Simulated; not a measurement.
Reactions of C$_{2}$H$_{6}$BNSe, SMILES `BCN=C[SeH]`.

Computed with an electronic-structure code on PBE0-D4/def2-TZVP structures; ΔE is electronic, products minus reactants. CCSD(T)/CBS adds triple-zeta CCSD(T) − MP2 to the extrapolated MP2 energy (def2 sets, frozen cores). This one scheme is used for every species. Double bonds are as drawn, so ΔE can hold a change between cis and trans. For Ga, Ge, Se outer-core shells are correlated without core-valence functions, which leaves a few kJ/mol of doubt a bond. Scalar relativity is left out up to krypton. One conformer a species, not always the lowest.

Order these by ΔE at CCSD(T)/CBS, lowest first. (An estimate is asked.)
A. `BC/N=C/[SeH]` + `O[SiH](S)Cl` → `BO[SiH](S)Cl` + `C/N=C/[SeH]`
B. `BC/N=C/[SeH]` + `[NH]1[AlH][SiH2]1` → `[SeH][SiH]1[NH][AlH]1` + `BCN=C`
C. `BC/N=C/[SeH]` + `N[SiH2][SiH3]` → `BN[SiH2][SiH3]` + `C/N=C/[SeH]`
D. `BC/N=C/[SeH]` + `C[SiH2]CF` → `BC[SiH2]CF` + `C/N=C/[SeH]`
E. `BC/N=C/[SeH]` + `[CH3][GaH][CH3]` → `B[CH2][GaH][CH3]` + `C/N=C/[SeH]`
F. `BC/N=C/[SeH]` + `OC(F)F` → `BCOC(F)F` + `N=C[SeH]`
G. `BC/N=C/[SeH]` + `O=[CH][GeH3]` → `O=[CH][GeH2][SeH]` + `BCN=C`
H. `BC/N=C/[SeH]` + `B[NH][AlH2]` → `BC[N](B)[AlH2]` + `N=C[SeH]`

C (-1.45 eV), A (-1.35 eV), B (-1.11 eV), G (-0.94 eV), E (-0.43 eV), D (-0.19 eV), H (+0.24 eV), F (+0.42 eV).

Largest T1 diagnostic: 0.015, for `[NH]1[AlH][SiH2]1`.

Wall-clock times of runs on species here (6 to 13 atoms): PBE0-D4/def2-TZVP relaxation (20 runs), 9.5 s to 3.4 min each; PBE0-D4/def2-TZVP vibrational analysis (14 runs), 39 s to 3.1 min each. They ran on 2 to 4 threads of various AMD EPYC, Arm Neoverse and Intel Xeon processors (where recorded). Some hosts were shared, so the times are rough. The program was a development build.
